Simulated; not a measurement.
One change: `C1[O][GeH2][SiH2]1` becomes `FC1[O][GeH2][SiH2]1`.

PBE0-D4/def2-TZVP geometries, multiplicity 1.

Scalar relativity is left out up to krypton.

```tsv
property	`C1[O][GeH2][SiH2]1`
HOMO–LUMO gap (B3LYP/def2-TZVPP) / eV	6.59
LUMO energy (PBE0/def2-TZVPP) / eV	-0.51
HOMO–LUMO gap (ωB97M-V/def2-TZVPP) / eV	11.04
HOMO–LUMO gap (PBE/def2-TZVPP) / eV	4.70
size of the dipole moment (ωB97M-V/def2-TZVPP) / D	1.76
size of the dipole moment (PBE/def2-TZVPP) / D	1.45
```

(1) Give the same properties after the change, and the shifts. (An estimate is asked.)

## Answers

(1) The program gave:
```csv
property,`FC1[O][GeH2][SiH2]1`,shift
HOMO–LUMO gap (B3LYP/def2-TZVPP) / eV,6.67,0.08
LUMO energy (PBE0/def2-TZVPP) / eV,-0.71,-0.20
HOMO–LUMO gap (ωB97M-V/def2-TZVPP) / eV,11.06,0.02
HOMO–LUMO gap (PBE/def2-TZVPP) / eV,4.88,0.18
size of the dipole moment (ωB97M-V/def2-TZVPP) / D,2.74,0.98
size of the dipole moment (PBE/def2-TZVPP) / D,2.36,0.91
```

Dipoles are sizes alone; their direction can turn.

Positive LUMOs are unbound, so they and the gaps depend on the basis.

B3LYP here is the variant with VWN-RPA as its local correlation; programs differ in this.

Wall times of runs on species here (10 atoms): PBE0-D4/def2-TZVPP single point (2 runs), 1.6 to 3.1 s each; B97M-V/def2-TZVPP single point, 4.1 s; PBE0-D4/def2-TZVP relaxation (2 runs), 12 to 32 s each; PBE0-D4/def2-TZVP vibrational analysis, 73 s. They ran on 4 threads of Arm Neoverse V2 or Intel Xeon 6975P-C. The hosts were shared with other jobs. The program was a development build.
